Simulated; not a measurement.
Values are calculated unless marked as measured or tabulated.
Species: At-. Configuration: [Rn].

Level of theory: scalar-relativistic Kohn-Sham, PBEsol, spin-unpolarised, spherical densities, point nucleus; Watson sphere of charge +0.66 and radius 3.21 bohr (a radial shooting solver on a logarithmic mesh with Libxc functionals).

Energy parts (hartree; the electron-nucleus part includes the sphere):
part                       energy
total                 -22879.7169
kinetic                26135.2518
electron-nucleus      -57355.4267
Hartree                 8745.9726
exchange-correlation    -405.5146

Orbitals (lengths in bohr, moments of r in powers of bohr; <r^-3> diverges for s and p1/2):
| orbital | occ. | eigenvalue (hartree) | <r^-3> | <r^4> | <r^2> |
|---|---|---|---|---|---|
| 1s | 2 | -3524.596 | - | 2.949e-07 | 0.0003249 |
| 2s | 2 | -638.8755 | - | 0.00004192 | 0.004907 |
| 2p | 6 | -543.2161 | 34180 | 0.00003571 | 0.004238 |
| 3s | 2 | -155.7763 | - | 0.001495 | 0.03150 |
| 3p | 6 | -128.6494 | 8039 | 0.001699 | 0.03295 |
| 3d | 10 | -102.2874 | 952.3 | 0.001305 | 0.02732 |
| 4s | 2 | -36.58012 | - | 0.03184 | 0.1489 |
| 4p | 6 | -27.69915 | 2019 | 0.04316 | 0.1715 |
| 4d | 10 | -17.82707 | 213.6 | 0.05663 | 0.1905 |
| 4f | 14 | -7.02427 | 45.00 | 0.08094 | 0.2072 |
| 5s | 2 | -6.73115 | - | 0.6883 | 0.6954 |
| 5p | 6 | -4.16837 | 410.5 | 1.189 | 0.9015 |
| 5d | 10 | -1.33351 | 30.87 | 3.456 | 1.455 |
| 6s | 2 | -0.60846 | - | 30.27 | 4.434 |
| 6p | 6 | -0.16020 | 35.76 | 131.0 | 8.706 |

The highest occupied level is 6p at -4.359 eV. Summed over all electrons, <r^2> = 89.15 bohr^2, which gives a Langevin (diamagnetic) susceptibility term of -70.6 x 10^-6 cm^3/mol.

The run behind this took 0.21 s (wall time) on one thread (processor not recorded).
